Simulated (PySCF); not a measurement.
Job file and geometry (Å, from GFN2-xTB) of an NMR shielding run on SMILES C#C[Si@@H](C)[N]([AlH2])C[SiH3], C4H12AlNSi2, PySCF, GIAO PBE0/pcSseg-1 NMR shielding, non-relativistic, gas phase; density fitting, a coarse starting grid and PySCF grid level 2 are the driver's defaults:

```
$ OMP_NUM_THREADS=1 python probes_run.py task.json out

{"job": {"kind": "nmr", "xc": "PBE0", "basis": "pcSseg-1"}, "charge": 0, "multiplicity": 1}
C     -1.466536    -0.776477    -3.206781
C     -1.152648    -0.028754    -2.318778
Si    -0.599198     1.075449    -0.929585
C     -2.075363     1.629804     0.126549
N      0.355534     0.175583     0.205027
Al    -0.214584     0.123307     1.930498
C      1.580285    -0.459576    -0.284833
Si     2.267807    -1.605471     1.061110
H     -1.756391    -1.420552    -3.987475
H      0.126307     2.205922    -1.535006
H     -2.182033     0.943801     0.977024
H     -1.923628     2.627204     0.525703
H     -3.007372     1.626195    -0.426867
H     -0.041839     1.352320     2.853878
H     -0.877281    -1.157926     2.489618
H      1.366961    -1.012531    -1.206372
H      2.316035     0.307475    -0.555473
H      2.094055    -0.862657     2.339409
H      1.499716    -2.851003     1.124988
H      3.685024    -1.881435     0.814330
```

Problem. Write the output of this run.

Solution. 
```
coarse grid: 17720 points
cycle   1  E = -1034.9601081162  dE =  5.331e-01  |g| = 6.109e-01  |ddm| = 4.090e+00
cycle   2  E = -1034.8831281341  dE =  7.698e-02  |g| = 8.358e-01  |ddm| = 1.472e+00
cycle   3  E = -1035.0433143020  dE = -1.602e-01  |g| = 1.723e-01  |ddm| = 9.975e-01
cycle   4  E = -1035.0498962160  dE = -6.582e-03  |g| = 5.149e-02  |ddm| = 1.798e-01
cycle   5  E = -1035.0503221675  dE = -4.260e-04  |g| = 3.275e-02  |ddm| = 5.378e-02
cycle   6  E = -1035.0505835203  dE = -2.614e-04  |g| = 4.776e-03  |ddm| = 2.601e-02
cycle   7  E = -1035.0505888321  dE = -5.312e-06  |g| = 1.109e-03  |ddm| = 4.690e-03
final grid: 156032 points
cycle   8  E = -1035.0951079558  dE = -2.425e-05  |g| = 7.935e-03  |ddm| = 2.813e-02
cycle   9  E = -1035.0950959254  dE =  1.203e-05  |g| = 1.058e-02  |ddm| = 1.756e-02
cycle  10  E = -1035.0951232570  dE = -2.733e-05  |g| = 1.699e-03  |ddm| = 1.075e-02
cycle  11  E = -1035.0951238879  dE = -6.309e-07  |g| = 3.947e-04  |ddm| = 1.558e-03
cycle  12  E = -1035.0951239159  dE = -2.807e-08  |g| = 2.122e-04  |ddm| = 3.904e-04
cycle  13  E = -1035.0951239267  dE = -1.082e-08  |g| = 3.825e-05  |ddm| = 1.678e-04
cycle  14  E = -1035.0951239271  dE = -3.251e-10  |g| = 1.010e-05  |ddm| = 4.427e-05
converged SCF energy = -1035.0951239271

GIAO shielding tensors (ppm)
atom      isotropic    diamagn.    paramagn.     s11        s22        s33       span
  0 C       85.658     261.368    -175.711     -0.583      9.832    247.725    248.308
  1 C       95.761     262.713    -166.953     -4.503      2.390    289.396    293.899
  2 Si     391.029     881.793    -490.764    354.633    370.264    448.191     93.559
  3 C      183.577     258.336     -74.758    169.898    189.413    191.421     21.523
  4 N      229.656     331.283    -101.627    204.076    219.170    265.721     61.645
  5 Al     356.283     798.672    -442.389    317.486    367.590    383.772     66.286
  6 C      155.723     245.538     -89.815    130.999    142.915    193.256     62.257
  7 Si     408.654     879.781    -471.127    362.884    403.575    459.502     96.617
  8 H       29.785      33.627      -3.842     24.594     24.860     39.902     15.308
  9 H       26.645      29.030      -2.385     23.286     24.791     31.858      8.572
 10 H       32.536      34.610      -2.074     27.903     32.541     37.163      9.260
 11 H       30.746      30.412       0.334     26.900     27.728     37.609     10.708
 12 H       30.720      29.251       1.469     26.033     28.256     37.871     11.838
 13 H       26.728      30.779      -4.051     23.491     24.812     31.881      8.390
 14 H       26.467      30.931      -4.464     23.557     24.549     31.295      7.737
 15 H       28.476      31.007      -2.531     23.371     29.029     33.027      9.656
 16 H       28.743      29.673      -0.930     23.568     27.183     35.478     11.910
 17 H       27.821      29.872      -2.051     24.390     27.404     31.670      7.280
 18 H       27.141      29.481      -2.340     24.128     25.601     31.695      7.567
 19 H       27.391      28.154      -0.763     24.147     24.748     33.278      9.131
```

Size and cost of the density-fitted run: 217 basis functions, 51 s wall time on 1 thread of an Arm Neoverse V1, shared host; peak memory 0.99 GiB.
